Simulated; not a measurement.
The numbers below are computed, except where a source is named.
Db II, 104 electrons, occupied as [Rn] 5f14 6d2 7s2.

Level of theory: Dirac Kohn-Sham, Slater X-alpha with alpha = 0.977, spin-unpolarised, spherical densities, point nucleus; open shells fill j = l - 1/2 first (a radial shooting solver on a logarithmic mesh with Libxc functionals).

Energy parts (eV):
total: -1089443.45
kinetic: 1475744.40
electron-nucleus: -2938770.60
Hartree: 397167.50
exchange: -23584.74

Orbitals (lengths in bohr, moments of r in powers of bohr; r(max) is where P^2 peaks):
| orbital | occ. | eigenvalue (eV) | <r> | r(max) | <r^2> |
|---|---|---|---|---|---|
| 1s1/2 | 2 | -162355.4 | 0.01099 | 0.006158 | 0.0001738 |
| 2s1/2 | 2 | -32090.02 | 0.04519 | 0.03887 | 0.002499 |
| 2p1/2 | 2 | -31077.71 | 0.03577 | 0.02642 | 0.001660 |
| 2p3/2 | 4 | -23421.48 | 0.04798 | 0.03726 | 0.002811 |
| 3s1/2 | 2 | -8464.299 | 0.1188 | 0.1109 | 0.01633 |
| 3p1/2 | 2 | -8004.160 | 0.1106 | 0.1017 | 0.01444 |
| 3p3/2 | 4 | -6175.113 | 0.1324 | 0.1228 | 0.02041 |
| 3d3/2 | 4 | -5491.345 | 0.1131 | 0.09331 | 0.01503 |
| 3d5/2 | 6 | -5154.773 | 0.1192 | 0.09865 | 0.01657 |
| 4s1/2 | 2 | -2340.432 | 0.2552 | 0.2455 | 0.07374 |
| 4p1/2 | 2 | -2124.857 | 0.2516 | 0.2404 | 0.07230 |
| 4p3/2 | 4 | -1615.088 | 0.2921 | 0.2796 | 0.09695 |
| 4d3/2 | 4 | -1287.639 | 0.2842 | 0.2656 | 0.09300 |
| 4d5/2 | 6 | -1199.950 | 0.2954 | 0.2761 | 0.1002 |
| 4f5/2 | 6 | -767.4383 | 0.2755 | 0.2277 | 0.08787 |
| 4f7/2 | 8 | -742.1857 | 0.2808 | 0.2321 | 0.09112 |
| 5s1/2 | 2 | -573.3324 | 0.5116 | 0.4934 | 0.2929 |
| 5p1/2 | 2 | -481.4690 | 0.5240 | 0.5012 | 0.3087 |
| 5p3/2 | 4 | -342.7790 | 0.6072 | 0.5775 | 0.4140 |
| 5d3/2 | 4 | -211.2792 | 0.6527 | 0.6035 | 0.4836 |
| 5d5/2 | 6 | -190.9939 | 0.6797 | 0.6264 | 0.5242 |
| 5f5/2 | 6 | -41.1198 | 0.8603 | 0.7039 | 0.8775 |
| 5f7/2 | 8 | -37.5453 | 0.8841 | 0.7184 | 0.9287 |
| 6s1/2 | 2 | -98.4643 | 1.095 | 1.011 | 1.338 |
| 6p1/2 | 2 | -68.9431 | 1.196 | 1.080 | 1.605 |
| 6p3/2 | 4 | -44.7656 | 1.450 | 1.287 | 2.363 |
| 6d3/2 | 2 | -13.9899 | 2.061 | 1.657 | 4.923 |
| 6d5/2 | 0 | -12.3929 | 2.200 | 1.760 | 5.614 |
| 7s1/2 | 2 | -15.0104 | 2.771 | 2.453 | 8.588 |

The highest occupied level is 6d3/2 at -13.990 eV. For comparison, the ionisation energy in NIST's Atomic Spectra Database is 14 eV (theoretical). In exact Kohn-Sham theory the highest level is minus the ionisation energy, but local and semilocal functionals leave it too shallow, through self-interaction and a potential that decays too fast; potentials with the right tail come closer. The density falls to 0.001 e/bohr^3 at r = 4.32 bohr. Summed over all electrons, <r^2> = 66.23 bohr^2, which gives a Langevin (diamagnetic) susceptibility term of -52.5 x 10^-6 cm^3/mol.

Beside tabulated values, note that spin-unpolarised runs miss the spin-polarisation part of the exchange energy of open shells.

Time and hardware: the run behind this needed 0.23 s (wall time) on one thread (processor not recorded).
